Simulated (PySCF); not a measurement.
NICS in rings of unrelated molecules.

NICS is the negative of the GIAO shielding at a point without a nucleus: at the ring centre (0) and 1 Å above and below it (1); zz is the component along the ring normal. Level: GIAO PBE0/pcSseg-1 (PySCF, non-relativistic, gas phase) on the GFN2-xTB geometries, one conformer each. Atom numbers follow the mapped SMILES.

Question: Order these rings by mean NICS(1)zz, lowest (most negative) first (ppm).
A. ring C5–C6–C7–N8–C9–C10 in `[CH3:1][C:2]([CH3:3])([CH3:4])[c:5]1[cH:6][cH:7][n:8][cH:9][cH:10]1`
B. ring C5–C6–C7 in `[O:1]=[S:2](=[O:3])([OH:4])[C:5]1=[CH:6][CH2:7]1`
C. ring C2–C3–C6–C7–C8–C9 in `[CH3:1][c:2]1[c:3]([CH:4]=[O:5])[cH:6][cH:7][cH:8][c:9]1[C:10](=[O:11])[Cl:12]`
D. ring C3–C4–N5–N6–N7–C8 in `[CH2:1]=[CH:2][c:3]1[cH:4][n:5][n:6][n:7][c:8]1[C:9]([F:10])([F:11])[F:12]`
E. ring C2–C3–C4–Si6 in `[O:1]=[C:2]1[CH:3]=[C:4]([F:5])[SiH2:6]1`
F. ring C3–C4–O5–C6–Si7–O9 in `[CH2:1]=[CH:2][C@@H:3]1[CH2:4][O:5][CH2:6][Si@@H:7]([Cl:8])[O:9]1`

Answer: A (-27.9), D (-26.8), C (-24.3), B (-13.3), E (0.6), F (3.7).

```csv
SMILES,ring,NICS(0),NICS(1),NICS(1)zz,HOMA,rms pucker (Å),ring atoms with four or more neighbours
CC(C)(C)c1ccncc1,6-membered ring with N; formal bonds all aromatic,-7.5,-11.3,-27.9,0.99,0.00,0
C=Cc1cnnnc1C(F)(F)F,6-membered ring with 3 N; formal bonds all aromatic,-4.8,-11.4,-26.8,0.95,0.01,0
Cc1c(C=O)cccc1C(=O)Cl,6-membered carbocycle; formal bonds all aromatic,-7.8,-10.6,-24.3,0.96,0.00,0
O=S(=O)(O)C1=CC1,"3-membered carbocycle; formal bonds 1 double, 2 single",-31.1,-6.5,-13.3,–,0.00,1
O=C1C=C(F)[SiH2]1,"4-membered ring with Si; formal bonds 1 double, 3 single",2.2,-2.7,0.6,–,0.00,1
C=C[C@@H]1COC[Si@@H](Cl)O1,6-membered ring with 2 O and Si; formal bonds all single,-1.3,-1.2,3.7,–,0.21,4
```

NICS(0) gives another order. The isotropic NICS(1) gives another order. HOMA uses Krygowski's 1993 parameters; it is left out where a ring has a four-coordinate atom, a triple bond, no multiple bond or a kind of bond without parameters. NICS(1) and NICS(1)zz are means over the two faces.

Run times: 6 timed runs behind this (PBE0/pcSseg-1 NMR shielding; inputs of 9 to 23 atoms) needed 28 s to 2.6 min of wall time each (median 71 s), on one thread of various Arm Neoverse and Intel Xeon processors (where recorded). Some hosts were shared with other jobs, which can slow a run.
